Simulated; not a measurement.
Geometry (Å), basis def2-TZVP:
```xyz
2

Pb     0.00000     0.00000    -0.42772
Cl     0.00000     0.00000     2.06313
```

Output of a run of the program:

```
WARN dft: RAYON_NUM_THREADS=1 ignored (pool sized by the plan → 1); use --threads N
Functional definition: PBE
integrals: 0.02 GiB planned
638 factors; their error is unknown
mean field: 0.23 GiB planned
mean field evaluation 1: about -17766.9341 eV, gradient 1.4e1 eV
mean field evaluation 2: about -17738.7541 eV, gradient 6.8e1 eV
mean field evaluation 4: about -17768.1426 eV, gradient 3.2e0 eV
mean field evaluation 8: about -17768.2059 eV, gradient 6.0e-2 eV
mean field evaluation 16: about -17768.1358 eV, gradient 3.4e0 eV
mean field -17768.20596011 eV, -652.9695253115 hartree, gradient 8.6e-6 eV, S^2 0.751822; 1 other end points of the search recorded, 0 dependent functions left out
the calculation of the forces begins
reference -17768.20599692 eV, -652.9695266642 hartree; 20, 19 occupied and 67, 68 virtual orbitals, 638 factors
relax step   1: F+E_penalty+E_count = -17768.20596011 eV  Δ(F+E_penalty+E_count) = +0.000e0 eV  max|allowed force component| = 7.412e-2 eV/Å  Δτ_max = 0.0000 Å  (48 SCF iters, accepted)
these checks for a lower state are left out or cut short: starts, cluster_reference, orbital_swaps, neighbouring_geometries, increment
integrals: 0.02 GiB planned
638 factors; their error is unknown
mean field: 0.23 GiB planned
mean field evaluation 32: about -17768.2062 eV, gradient 2.1e-5 eV
mean field -17768.20617679 eV, -652.9695332741 hartree, gradient 2.1e-5 eV, S^2 0.751806; 0 other end points of the search recorded, 0 dependent functions left out
the calculation of the forces begins
reference -17768.20621356 eV, -652.9695346257 hartree; 20, 19 occupied and 67, 68 virtual orbitals, 638 factors
relax step   2: F+E_penalty+E_count = -17768.20617679 eV  Δ(F+E_penalty+E_count) = -2.167e-4 eV  max|allowed force component| = 3.492e-2 eV/Å  Δτ_max = 0.0054 Å  (30 SCF iters, accepted)
these checks for a lower state are left out or cut short: starts, cluster_reference, orbital_swaps, neighbouring_geometries, increment
integrals: 0.02 GiB planned
638 factors; their error is unknown
mean field: 0.23 GiB planned
mean field -17768.20623639 eV, -652.9695354645 hartree, gradient 2.1e-5 eV, S^2 0.751811; 0 other end points of the search recorded, 0 dependent functions left out
the calculation of the forces begins
reference -17768.20627318 eV, -652.9695368164 hartree; 20, 19 occupied and 67, 68 virtual orbitals, 638 factors
relax step   3: F+E_penalty+E_count = -17768.20623639 eV  Δ(F+E_penalty+E_count) = -5.960e-5 eV  max|allowed force component| = 5.109e-4 eV/Å  Δτ_max = 0.0017 Å  (31 SCF iters, accepted)
integrals: 0.02 GiB planned
638 factors; their error is unknown
mean field: 0.23 GiB planned
mean field evaluation 64: about -17768.1360 eV, gradient 3.4e0 eV
mean field -17768.20623639 eV, -652.9695354645 hartree, gradient 2.1e-5 eV, S^2 0.751811; 2 other end points of the search recorded, 0 dependent functions left out
the calculation of the forces begins
reference -17768.20627318 eV, -652.9695368164 hartree; 20, 19 occupied and 67, 68 virtual orbitals, 638 factors
Total energy: -17768.20627318 eV, -652.9695368164 hartree
Atom 0 at     0.000000    -0.000000    -0.424036 Å, force     0.000000     0.000000     0.000511 eV/Å
Atom 1 at    -0.000000     0.000000     2.059443 Å, force    -0.000000    -0.000000    -0.000511 eV/Å
Dipole moment:     0.000000    -0.000000    -0.703973 e Å
```

### Question
Write an input that produces this run.

### Answer
Several could match; the one computed here: 
Input:
```yaml
crystal:
  periodic: [false, false, false]
  atoms:
    - {symbol: Pb, position_ang: [-0.00000000, -0.00000000, -0.42772181]}
    - {symbol: Cl, position_ang: [0.00000000, 0.00000000, 2.06312872]}
basis:
  gaussian:
    orbitals: def2-TZVP
hamiltonian:
  xc: {name: PBE}
magnetization: {spin_polarized: true, initial_magnetization: 1}
relax: {f_tol: 0.003, max_steps: 100}
```
